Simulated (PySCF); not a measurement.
How methods differ on the fine-structure interval of No⁶⁵⁺

No⁶⁵⁺ [Kr] 4d1 [4d3/2^1, M_J = 3/2] → No⁶⁵⁺ [Kr] 4d1 [4d5/2^1, M_J = 5/2], as a difference of total energies. Calculation: PySCF 2.14, in an even-tempered Gaussian basis (15 s from 12 bohr⁻², ratio 2.8; 14 p from 16 bohr⁻², ratio 2.8; 9 d from 16 bohr⁻², ratio 2.8; 3 f from 57 bohr⁻², ratio 3); the two-component X2C-1e Hamiltonian. Correlated levels: [Ar] 3d10 frozen; the 88 highest virtual spinors dropped. "Screened" scales the spin-orbit matrix elements by Boettger's factors to mimic the two-electron term; Breit and QED terms are absent.

```tsv
method	fine-structure interval (cm⁻¹)
GHF (screened spin-orbit)	850630
GMP2 (screened spin-orbit)	852440
GHF (bare spin-orbit)	945030
```
